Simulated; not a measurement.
Isolated molecules relaxed with PBE0-D4/def2-TZVP; ΔE leaves out vibrations. CBS: MP2 limit from def2 TZ/QZ plus the TZ coupled-cluster correction, frozen cores. DFT in def2-TZVPP. def2 core potentials past Kr. For Se, Sn outer-core shells are correlated without core-valence functions, which leaves a few kJ/mol of doubt a bond. Scalar relativity is left out up to krypton. One conformer a species, not always the lowest.

Reaction (redistribution): `C[O][Sn]([Cl])([Cl])[SeH]` + `O[SiH]1CN1` → `C[O][SnH]([Cl])[Cl]` + `O[Si]1([SeH])CN1`

`C[O][Sn]([Cl])([Cl])[SeH]`:

Z-matrix (Å, degrees):
```
C
O 1 1.415
H 1 1.096 2 111.8
H 1 1.096 2 112.1 3 -122.5
H 1 1.092 2 107.2 3 118.7
Sn 2 1.939 1 120.2 3 65.0
Cl 6 2.310 2 109.9 1 -63.6
Cl 6 2.316 2 106.3 1 50.8
Se 6 2.487 2 109.2 1 175.3
H 9 1.471 6 89.3 2 -42.5
```

`O[SiH]1CN1`:

Z-matrix (Å, degrees):
```
Si
C 1 1.823
N 1 1.692 2 50.7
O 1 1.632 2 127.8 3 100.0
H 1 1.473 2 121.0 3 -109.4
H 2 1.088 1 125.1 3 -99.7
H 2 1.091 1 118.3 3 106.0
H 3 1.007 1 134.2 2 -110.9
H 4 0.960 1 116.6 2 -33.7
```

`C[O][SnH]([Cl])[Cl]`:

```xyz
9

C    -1.369   -0.448    0.384
O    -0.611    0.743    0.297
Sn    1.228    0.706   -0.305
Cl    2.394   -0.725    1.087
Cl    1.264   -0.269   -2.401
H    -0.929   -1.163    1.088
H    -2.363   -0.176    0.746
H    -1.478   -0.936   -0.591
H     1.864    2.270   -0.306
```

`O[Si]1([SeH])CN1`:

```xyz
10

O    -0.355    1.849    0.754
Si   -0.343    0.296    0.243
Se   -2.446   -0.506    0.453
C     1.239   -0.589    0.309
N     0.579   -0.303   -1.029
H    -1.122    2.379    0.529
H    -2.173   -1.552   -0.539
H     2.124    0.004    0.544
H     1.373   -1.646    0.525
H     1.124    0.067   -1.790
```

```tsv
level	ΔE (kJ/mol)	difference from CCSD(T)/CBS
PBE0-D4	15.9	-6.3
ωB97X-V	15.6	-6.6
B2PLYP	21.3	-0.9
r2SCAN	16.9	-5.3
MP2/def2-TZVPP	19.3	-2.9
SCS-MP2/def2-TZVPP	19.7	-2.5
CCSD/def2-TZVPP	16.2	-6.0
MP2/def2-QZVPP	22.9	0.7
HF/CBS(def2)	22.0	-0.2
CCSD/CBS(def2)	21.9	-0.3
CCSD(T)/CBS	22.2	0
```

Largest T1 diagnostic among the species: 0.013.

CCSD(T)/CBS has its own doubt, a few kJ/mol and more with outer-core shells, so smaller differences from it don't rank the levels.

Wall-clock times of runs on species here (9 to 10 atoms): PBE0-D4/def2-TZVPP single point (4 runs), 2.4 to 4.2 s each on 2 to 4 threads, plus one NVIDIA H100 GPU for one of the runs; MP2/def2-QZVPP single point (4 runs), 8 to 29 s each on 2 to 4 threads, plus one NVIDIA H100 GPU for one of the runs; PBE0-D4/def2-TZVP relaxation (4 runs), 24 to 91 s each on 2 to 4 threads, plus one NVIDIA H100 GPU for one of the runs; CCSD(T)/def2-TZVPP single point (4 runs), 11 s to 5.2 min each on 2 to 4 threads, plus one NVIDIA H100 GPU for one of the runs. They ran on various AMD EPYC and Arm Neoverse processors. The hosts and some GPUs were shared, so the times are rough. The program was a development build.
